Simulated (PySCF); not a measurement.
A side-by-side comparison of computed properties.

First species: C5H5NO2.
SMILES: `N#CC/C=C\C(O)=O`

Second species: C6H6.
SMILES with atom numbers: `[CH:1]#[C:2][CH2:3][CH:4]=[C:5]=[CH2:6]` (hydrogens: H7 on C1; H8, H9 on C3; H10 on C4; H11, H12 on C6)

Levels: PBE0/def2-SVPD for dipole moment, HOMO energy, LUMO energy, HOMO–LUMO gap, static isotropic polarisability and electronic spatial extent ⟨r²⟩ about the centre of nuclear charge; TDDFT PBE0/def2-SVPD for lowest singlet excitation; TDA PBE0/def2-SVPD for lowest triplet excitation (Tamm–Dancoff); GFN2-xTB for rotational constant A and rotational constant C. Geometries: GFN2-xTB. All species are isolated and taken at one optimised geometry, non-relativistic unless stated. Electronic properties by PySCF.

Dipoles, sizes and rotational constants follow the conformer. The torsions of the flexible species, by atom-mapped SMILES:
- `[N:1]#[C:2][CH2:3]/[CH:4]=[CH:5]\[C:6](=[O:7])[OH:8]`: C2–C3–C4–C5 123°, C4–C5–C6–O7 3°, H–O8–C6–C5 180°
- `[CH:1]#[C:2][CH2:3][CH:4]=[C:5]=[CH2:6]`: C2–C3–C4–C5 123°

Values for the first species:

* Dipole moment: 4.34 D
* HOMO energy: -8.56 eV
* LUMO energy: -2.10 eV
* HOMO–LUMO gap: 6.46 eV
* Lowest singlet excitation: 4.69 eV
* Lowest triplet excitation (Tamm–Dancoff): 3.78 eV
* Static isotropic polarisability: 70.9 au
* Electronic spatial extent ⟨r²⟩ about the centre of nuclear charge: 1175 bohr²
* Rotational constant A: 5.522 GHz
* Rotational constant C: 0.936 GHz

Problem. Estimate the same properties for the second species, and the change in each.

Solution. 
```csv
property,first,second,second less first
dipole moment,4.34 D,0.60 D,-3.74 D
HOMO energy,-8.56 eV,-7.48 eV,+1.08 eV
LUMO energy,-2.10 eV,0.07 eV,+2.17 eV
HOMO–LUMO gap,6.46 eV,7.55 eV,+1.09 eV
lowest singlet excitation,4.69 eV,5.79 eV,+1.10 eV
lowest triplet excitation (Tamm–Dancoff),3.78 eV,4.60 eV,+0.82 eV
static isotropic polarisability,70.9 au,73.1 au,+2.2 au
electronic spatial extent ⟨r²⟩ about the centre of nuclear charge,1175 bohr²,771 bohr²,-404 bohr²
rotational constant A,5.522 GHz,13.763 GHz,+8.241 GHz
rotational constant C,0.936 GHz,1.542 GHz,+0.606 GHz
```

On the first: In atomic units the dipole is 1.71 e·bohr (1 au = 2.5417 D). No computed singlet falls in the visible range (750 to 380 nm, 1.65 to 3.26 eV); S1 lies 1.43 eV above its blue end.

On the second: The vertical singlet–triplet gap S1 − T1 is 1.19 eV (TDDFT singlet less Tamm–Dancoff triplet; S1: HOMO→LUMO, weight 0.79; T1: HOMO→LUMO+1, weight 0.37, beside HOMO−1→LUMO, weight 0.28).

Cost: of two timed runs behind this (TDDFT PBE0/def2-SVPD; inputs of 12 to 13 atoms), the shorter took 14 s of wall time and the longer 61 s, on one thread of Arm Neoverse N1 or Arm Neoverse V2. The hosts were shared with other jobs.
